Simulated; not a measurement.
`C[C]1=[C](O)[AlH]1`, charge 0, multiplicity 1.

(1) Give a relaxed structure at PBE0-D4/def2-TZVP. (An estimate is asked.)

## Answers

(1) The calculation gave: 
Cartesian coordinates in Å:
```
C 0.148 0.352 1.372
C 0.390 0.024 -0.061
C -0.501 -0.311 -1.056
O -1.835 -0.440 -1.020
Al 1.242 -0.285 -1.682
H -0.903 0.265 1.674
H 0.467 1.374 1.594
H 0.729 -0.306 2.024
H -2.154 -0.252 -0.126
H 2.417 -0.420 -2.720
```
Point group Cs.
This is one stationary point; other conformers may exist.

Wall times of runs on this molecule (10 atoms): PBE0-D4/def2-TZVP relaxation, 2.2 min; PBE0-D4/def2-TZVP vibrational analysis, 4.2 min. They ran on 2 threads of Arm Neoverse V1. The hosts were shared, and the program was a development build.
